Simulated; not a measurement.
# One elementary step

Start structure (CH12N2Si, closed shell), relaxed at PBE0-D4/def2-TZVP:

Si1  (0.161, -0.085, -1.897)
H2  (-0.352, -1.250, -1.123)
H3  (-0.982, 0.713, -2.406)
H4  (0.867, -0.656, -3.083)
C5  (1.372, 0.933, -0.901)
H6  (-1.276, 0.145, 1.315)
N7  (-1.686, 0.799, 0.650)
H8  (0.303, -1.698, 1.095)
N9  (0.167, -1.338, 2.033)
H10  (0.859, 1.361, -0.039)
H11  (1.781, 1.744, -1.508)
H12  (2.208, 0.319, -0.558)
H13  (-1.930, 1.643, 1.154)
H14  (-2.553, 0.395, 0.317)
H15  (1.034, -0.893, 2.308)
H16  (0.028, -2.132, 2.645)
(Å)

The step: CH₆Si ([CH3][SiH3]) + NH₃ + NH₃ → CH₇NSi ([CH3][SiH2][NH2]) + NH₃ + H₂; bonds formed: Si1–N7, H2–H8, H6–N9; bonds broken: Si1–H2, H6–N7, H8–N9. Program: an electronic-structure code. Basis: def2-TZVPP and def2-QZVPP. Cores are frozen in the correlated methods. Extrapolation: Hartree–Fock as exp(−7.88 √X), correlation as X^−2.97. Energies below are by CCSD(T) at an estimated basis limit (MP2 extrapolated from triple and quadruple zeta, plus CCSD(T) − MP2 in triple zeta).

(1) What are the electronic barrier and the energy of the step, from the start structure to the end structure? (Judge from chemistry; the value comes from the calculation.)

No T1 diagnostic of these runs exceeds 0.011.

Results:

(1) By the calculation: Barrier 41.53 kcal/mol; step energy -4.56 kcal/mol (downhill); reverse barrier, their difference, 46.09 kcal/mol. Barrier and step energy count from the start structure, the reverse barrier from the end structure.

The saddle point: One imaginary mode of 671i cm⁻¹.
```csv
pair,start (Å),saddle (Å),end (Å)
Si1–N7,3.27,1.85,1.73
H2–H8,2.36,1.35,0.75
H6–N9,2.19,1.14,1.02
Si1–H2,1.49,1.74,4.09
H6–N7,1.02,1.52,2.35
H8–N9,1.01,1.10,2.57
```

Zero-point energy (harmonic, PBE0-D4): ZPE is 84.09 kcal/mol at the start and 83.36 kcal/mol at the saddle, so the barrier goes from 41.53 to 40.80 kcal/mol.

Labels in which every atom is bracketed show which atoms are joined, not bond orders.

For scale, one of the runs: CCSD(T)/def2-TZVPP, 303 basis functions, launched by `dft run in.yaml --threads 8 --pin off --events-out ev --progress --plain --max-ram 19148MiB`. Hardware: 8 CPU threads of an Arm Neoverse V1, shared host. Wall time 2.6 min; peak host memory 11 GiB.
